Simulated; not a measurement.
In+, configuration [Kr] 4d10 5s2. Calculated with a radial shooting solver on a logarithmic mesh with Libxc functionals: scalar-relativistic Kohn-Sham, LB94 model potential, spin-unpolarised, spherical densities, finite nucleus; Fermi nuclear charge, rms radius 4.6156 fm.

Unscreened Slater integrals over Kohn-Sham orbitals (eV). Empty in this configuration: 5p.

\begin{tabular}{lr}
integral & value \\ \hline
F0(5s,5s) & 10.332 \\
F0(5s,4d) & 12.629 \\
G2(5s,4d) & 1.9240 \\
F0(5s,4p) & 13.019 \\
G1(5s,4p) & 0.85710 \\
F0(5s,4s) & 13.129 \\
G0(5s,4s) & 0.57304 \\
F0(5s,5p) & 9.1080 \\
G1(5s,5p) & 5.8429 \\
F0(4d,4d) & 21.067 \\
F2(4d,4d) & 10.467 \\
F4(4d,4d) & 6.8447 \\
F0(4d,4p) & 23.367 \\
F2(4d,4p) & 11.559 \\
G1(4d,4p) & 14.625 \\
G3(4d,4p) & 8.9404 \\
F0(4d,4s) & 24.100 \\
G2(4d,4s) & 10.855 \\
F0(4d,5p) & 10.428 \\
F2(4d,5p) & 2.7926 \\
G1(4d,5p) & 1.0631 \\
G3(4d,5p) & 0.90218 \\
F0(4p,4p) & 26.547 \\
F2(4p,4p) & 13.866 \\
F0(4p,4s) & 27.622 \\
G1(4p,4s) & 18.711 \\
F0(4p,5p) & 10.653 \\
F2(4p,5p) & 2.1533 \\
G0(4p,5p) & 0.41490 \\
G2(4p,5p) & 0.52189 \\
F0(4s,4s) & 28.854 \\
F0(4s,5p) & 10.721 \\
G1(4s,5p) & 0.56268 \\
F0(5p,5p) & 8.2823 \\
F2(5p,5p) & 4.4264 \\
\end{tabular}

The calculation behind this took 3.4 s (wall time) on one thread (processor not recorded).
